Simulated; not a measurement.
The numbers below are computed, except where a source is named.
The osmium ion Os3+, 73 electrons, occupied as [Xe] 4f14 5d5 (the NIST ground configuration).

Level of theory: Dirac Kohn-Sham, SOGGA, spin-unpolarised, spherical densities, finite nucleus; open shells fill j = l - 1/2 first; Fermi nuclear charge, rms radius 5.4126 fm (a radial shooting solver on a logarithmic mesh with Libxc functionals).

Energy parts (Ry):
total: -34542.2551
kinetic: 39186.7802
electron-nucleus: -86383.7329
Hartree: 13323.4082
exchange-correlation: -668.7105

Orbitals (lengths in bohr, moments of r in powers of bohr; r(max) is where P^2 peaks):
orbital,occ.,eigenvalue (Ry),<1/r>,r(max),<r>,<r^4>,small-component weight
1s1/2,2,-5419.703,90.38,0.01103,0.01774,5.132e-07,8.25e-02
2s1/2,2,-945.1225,22.08,0.06362,0.07428,0.00007594,1.88e-02
2p1/2,2,-905.2782,22.05,0.04711,0.06131,0.00004547,1.89e-02
2p3/2,4,-792.8038,18.31,0.05416,0.06950,0.00006783,1.69e-02
3s1/2,2,-221.6154,8.107,0.1791,0.1935,0.002788,6.22e-03
3p1/2,2,-203.7290,8.025,0.1674,0.1835,0.002447,6.17e-03
3p3/2,4,-179.2042,7.054,0.1819,0.1986,0.003289,5.61e-03
3d3/2,4,-149.1293,6.950,0.1421,0.1735,0.002211,5.50e-03
3d5/2,6,-143.8149,6.724,0.1461,0.1781,0.002419,5.34e-03
4s1/2,2,-48.49492,3.417,0.4054,0.4319,0.06444,2.07e-03
4p1/2,2,-40.98076,3.308,0.4044,0.4358,0.06972,1.98e-03
4p3/2,4,-35.21412,2.970,0.4345,0.4694,0.09353,1.77e-03
4d3/2,4,-22.85818,2.760,0.4295,0.4825,0.1168,1.57e-03
4d5/2,6,-21.78985,2.680,0.4390,0.4939,0.1280,1.51e-03
4f5/2,6,-6.14694,2.258,0.4030,0.5521,0.3097,1.12e-03
4f7/2,8,-5.94057,2.226,0.4078,0.5603,0.3302,1.10e-03
5s1/2,2,-8.92306,1.351,0.9144,1.005,1.875,4.89e-04
5p1/2,2,-6.59606,1.226,0.9736,1.094,2.757,4.12e-04
5p3/2,4,-5.68484,1.107,1.055,1.190,3.869,3.52e-04
5d3/2,4,-2.59996,0.8163,1.304,1.586,14.21,1.97e-04
5d5/2,1,-2.50664,0.7913,1.341,1.631,15.88,1.86e-04
6s1/2,0,-2.21282,0.5212,2.227,2.462,65.75,9.19e-05
6p1/2,0,-1.69041,0.4469,2.567,2.851,119.4,6.95e-05
6p3/2,0,-1.56306,0.4152,2.776,3.053,155.3,6.21e-05

The highest occupied level is 5d5/2 at -34.105 eV. The electron density at the nucleus is 1.673e+06 e/bohr^3. Summed over all electrons, <r^2> = 36.83 bohr^2, which gives a Langevin (diamagnetic) susceptibility term of -29.2 x 10^-6 cm^3/mol.

Timing: the run behind this took 0.25 s of wall time on one thread (processor not recorded).
